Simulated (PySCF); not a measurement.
Species: fac-Mo(C2H4)3(CO)3, C₉H₁₂MoO₃ (singlet state).
Geometry (PBE0-D3(BJ)/def2-SVP, Å), atoms numbered from 1 in this order:
```xyz
25
C9H12MoO3 angstrom
Mo    -0.2914   -0.3049   -0.2954
C      0.2776   -0.3949    2.0290
C     -1.0951   -0.5194    2.0048
H      0.9042   -1.2816    2.1521
H      0.7426    0.5624    2.2746
H     -1.7446    0.3338    2.2125
H     -1.5697   -1.5003    2.0897
C     -0.2427   -0.4378   -2.2753
O     -0.2341   -0.5486   -3.4204
C      2.0152    0.3207   -0.4316
C      2.0283   -1.0572   -0.4759
H      2.1208    0.8975   -1.3539
H      2.2508    0.8479    0.4958
H      2.2583   -1.6491    0.4128
H      2.1244   -1.5878   -1.4267
C     -2.2724   -0.3143   -0.4237
O     -3.4173   -0.3429   -0.5345
C     -0.4796    2.0151    0.2649
C     -0.5486    1.9838   -1.1118
H     -1.3927    2.1122    0.8575
H      0.4505    2.2955    0.7647
H      0.3237    2.2200   -1.7253
H     -1.5101    2.0382   -1.6287
C     -0.3660   -2.2885   -0.2470
O     -0.4422   -3.4362   -0.2374
```

Level of theory: PBE0-D3(BJ)/def2-SVP geometry optimisation, gas phase, def2 core potentials past Kr (PySCF 2.14.0).

Masses are those of the commonest isotopes; rigid-rotor values at the optimised geometry. The values belong to one conformer.

Task: Give the principal moments of inertia and the rotational constants in MHz.

Result: Ia = 749.02, Ib = 749.18, Ic = 770.58 u·Å²; 505379 MHz·u·Å²/I gives A = 674.7, B = 674.6, C = 655.8 MHz.

Task: What kind of rotor is it?

Result: An oblate symmetric top, as the point group C3 requires two equal moments; Ray's κ = 0.984.

Task: Is it planar, by Δ = Ic − Ia − Ib?

Result: Not planar: Δ = Ic − Ia − Ib = -727.62 u·Å². For a rigid frame Δ = −2 Σ m c², so Σ m c² = 363.81 u·Å² lies off the ab plane: 34.03 from hydrogen and 329.78 from heavier atoms. The atom farthest from that plane is 2.71 Å away.

Task: Give the other two planar moments, Paa and Pbb, and the rms extents of the mass along the axes.

Result: Paa = Σ m a² = (Ib + Ic − Ia)/2 = 385.37 and Pbb = Σ m b² = (Ia + Ic − Ib)/2 = 385.21 u·Å². With the mass M = 265.98 u, the rms extents √(P/M) along a, b and c are 1.20, 1.20, 1.17 Å.

Task: Where do the R-branch lines fall?

Result: The dipole of 3.33 D lies along the symmetry axis, so ΔK = 0 and J+1 ← J falls at 2B(J+1) for every K: 1.35 GHz, 2.70 GHz, 4.05 GHz, 5.40 GHz, 6.75 GHz for J = 0 to 4.

Task: Estimate the classical rotational partition function at 25 K, 100 K and 298.15 K.

Result: Point group C3, symmetry number σ = 3; q = (√π/σ)·√((kT/h)³/(ABC)), k/h = 20836.6 MHz/K: 12900 at 25 K, 103000 at 100 K, 530000 at 298.15 K.

Whether it is a minimum is left open (no frequencies). Zero-point vibration and centrifugal distortion are left out.

The run took 4.4 min wall, 10 min CPU on 2 threads, Intel Xeon 6975P-C (x86_64), shared host, and the process peaked at 1.7 GiB of memory. That covers the optimisation of the geometry.
